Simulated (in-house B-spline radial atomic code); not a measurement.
Neutral oganesson: [Rn] 5f14 6d10 7s2 7p6

All numbers are computed (Dirac-Kohn-Sham PBE, spherical fractional occupations; Fermi nucleus of rms radius 6.13519 fm) with a radial B-spline atomic code at the basis-set limit, not measured.

Z_r = [3n² - l(l+1)]/(2<r>); Z_e = n√(-2ε); the last column is Slater's effective charge. Values are occupation-weighted means over j. An effective charge above Z reflects the relativistic contraction of the inner shells.

```json
{"shell": "1s", "electrons": "2", "ε (eV)": "-221550", "<r> (bohr)": "0.008827", "Z_r": "169.94", "Z_e": "127.61", "Slater": "117.70"}
{"shell": "2s", "electrons": "2", "ε (eV)": "-46272", "<r> (bohr)": "0.03613", "Z_r": "166.09", "Z_e": "116.63", "Slater": "113.85"}
{"shell": "2p", "electrons": "6", "ε (eV)": "-35540", "<r> (bohr)": "0.03709", "Z_r": "134.80", "Z_e": "102.22", "Slater": "113.85"}
{"shell": "3s", "electrons": "2", "ε (eV)": "-12566", "<r> (bohr)": "0.09677", "Z_r": "139.50", "Z_e": "91.17", "Slater": "106.75"}
{"shell": "3p", "electrons": "6", "ε (eV)": "-9668.5", "<r> (bohr)": "0.106", "Z_r": "117.93", "Z_e": "79.97", "Slater": "106.75"}
{"shell": "3d", "electrons": "10", "ε (eV)": "-7292", "<r> (bohr)": "0.1015", "Z_r": "103.46", "Z_e": "69.45", "Slater": "96.85"}
{"shell": "4s", "electrons": "2", "ε (eV)": "-3698.4", "<r> (bohr)": "0.2079", "Z_r": "115.45", "Z_e": "65.95", "Slater": "90.25"}
{"shell": "4p", "electrons": "6", "ε (eV)": "-2745.3", "<r> (bohr)": "0.2336", "Z_r": "98.46", "Z_e": "56.82", "Slater": "90.25"}
{"shell": "4d", "electrons": "10", "ε (eV)": "-1891.8", "<r> (bohr)": "0.2471", "Z_r": "84.99", "Z_e": "47.17", "Slater": "78.85"}
{"shell": "4f", "electrons": "14", "ε (eV)": "-1265.8", "<r> (bohr)": "0.2338", "Z_r": "77.00", "Z_e": "38.58", "Slater": "67.45"}
{"shell": "5s", "electrons": "2", "ε (eV)": "-1021.5", "<r> (bohr)": "0.4077", "Z_r": "91.97", "Z_e": "43.32", "Slater": "60.35"}
{"shell": "5p", "electrons": "6", "ε (eV)": "-694.11", "<r> (bohr)": "0.4703", "Z_r": "77.61", "Z_e": "35.71", "Slater": "60.35"}
{"shell": "5d", "electrons": "10", "ε (eV)": "-387.34", "<r> (bohr)": "0.5369", "Z_r": "64.26", "Z_e": "26.68", "Slater": "46.85"}
{"shell": "6s", "electrons": "2", "ε (eV)": "-218.14", "<r> (bohr)": "0.8061", "Z_r": "66.99", "Z_e": "24.02", "Slater": "28.35"}
{"shell": "5f", "electrons": "14", "ε (eV)": "-151.51", "<r> (bohr)": "0.6142", "Z_r": "51.29", "Z_e": "16.69", "Slater": "35.45"}
{"shell": "6p", "electrons": "6", "ε (eV)": "-121.37", "<r> (bohr)": "0.9854", "Z_r": "53.78", "Z_e": "17.92", "Slater": "28.35"}
{"shell": "6d", "electrons": "10", "ε (eV)": "-34.999", "<r> (bohr)": "1.311", "Z_r": "38.90", "Z_e": "9.62", "Slater": "14.85"}
{"shell": "7s", "electrons": "2", "ε (eV)": "-26.988", "<r> (bohr)": "1.808", "Z_r": "40.65", "Z_e": "9.86", "Slater": "8.25"}
{"shell": "7p", "electrons": "6", "ε (eV)": "-8.5395", "<r> (bohr)": "2.68", "Z_r": "27.05", "Z_e": "5.55", "Slater": "8.25"}
```

The least bound orbital is 7p3/2 at -5.494 eV, and it is also the most diffuse (<r> = 2.976 bohr).

Spin-orbit splittings of the orbital energies (j = l + 1/2 above j = l - 1/2 when positive): 2p 14770 eV, 3p 3606 eV, 3d 569.7 eV, 4p 1046 eV, 4d 157.8 eV, 4f 47.23 eV, 5p 311.2 eV, 5d 42.11 eV, 5f 9.791 eV, 6p 74.39 eV, 6d 6.948 eV, 7p 9.137 eV.

Run time: the run behind this needed 2 s (wall time) on one thread (processor not recorded).
